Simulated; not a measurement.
Species: CHClF2, charge 0, singlet. CHClF2 (SMILES C(F)(F)Cl).
B3LYP-D3(BJ)/def2-TZVP minimum from the program:
```xyz
5

F     -0.9293     1.1547    -0.2887
C     -0.4772     0.0446     0.3178
F     -1.0941    -1.0146    -0.2314
Cl     1.2802    -0.0951     0.0818
H     -0.6909     0.0890     1.3835
```
Charge 0, spin multiplicity 1.

Total energies in hartree. Radicals and triplets start from unrestricted determinants; spin-orbit coupling is neglected. Cores are frozen in correlated methods. No relativity. Where a partner has so few electrons that a lower coupled-cluster level is exact, that level stands in.

```tsv
species	HF/cc-pV(T+d)Z	CCSD(T)/cc-pV(T+d)Z	HF/cc-pV(Q+d)Z	CCSD(T)/cc-pV(Q+d)Z	CCSD(T)/cc-pV(D+d)Z	CCSDT(Q)/cc-pV(D+d)Z
1: CHClF2 (SMILES FC(F)Cl)	-696.93205	-697.83745	-696.95486	-697.93706	-697.51788	-697.51997
2: F (doublet)	-99.40552	-99.62036	-99.41377	-99.65026	-99.52757	-99.52776
3: C (triplet)	-37.69157	-37.78076	-37.69331	-37.78654	-37.76038	-37.76071
4: Cl (doublet)	-459.48556	-459.67356	-459.48916	-459.69449	-459.60403	-459.60445
5: H (doublet)	-0.49981	-0.49981	-0.49995	-0.49995	-0.49928	-0.49928
```

### Question
Work out the enthalpy of formation at 298 K (by atomisation, with harmonic B3LYP-D3(BJ) thermal terms and the atoms' measured values of the G2/97 table; no spin-orbit terms) in kJ/mol: take Hartree-Fock from cc-pV(Q+d)Z, extrapolate the CCSD(T) correlation energy as X^-3 (X = 3, 4), and add CCSDT(Q) - CCSD(T) in cc-pV(D+d)Z. The further terms named in the bracket sum to +0.47841 hartree. 1 hartree = 2625.5 kJ/mol.

### Answer

Species 1: correlation (64·(-0.98220) - 27·(-0.90540))/37 = -1.03824; step -0.00209; E1 = -696.95486 + (-1.03824) + (-0.00209) = -697.99519
Species 2: correlation (64·(-0.23649) - 27·(-0.21484))/37 = -0.25229; step -0.00019; E2 = -99.41377 + (-0.25229) + (-0.00019) = -99.66625
Species 3: correlation (64·(-0.09323) - 27·(-0.08919))/37 = -0.09618; step -0.00033; E3 = -37.69331 + (-0.09618) + (-0.00033) = -37.78982
Species 4: correlation (64·(-0.20533) - 27·(-0.18800))/37 = -0.21798; step -0.00042; E4 = -459.48916 + (-0.21798) + (-0.00042) = -459.70756
Species 5: correlation (64·(0.00000) - 27·(0.00000))/37 = 0.00000; step +0.00000; E5 = -0.49995 + (0.00000) + (+0.00000) = -0.49995
+1·E1 -2·E2 -1·E3 -1·E4 -1·E5 +0.47841 = -0.18695 hartree = -490.8 kJ/mol. Measured: -115.4 kcal/mol, -482.8 kJ/mol (Active Thermochemical Tables 1.112 (ions: stationary electron), as tabulated in the package chemicals); atomic spin-orbit terms, which the calculations lack, would raise the computed values. The composite differs from it by -8.0 kJ/mol; core, relativistic and spin-orbit terms are not in it.
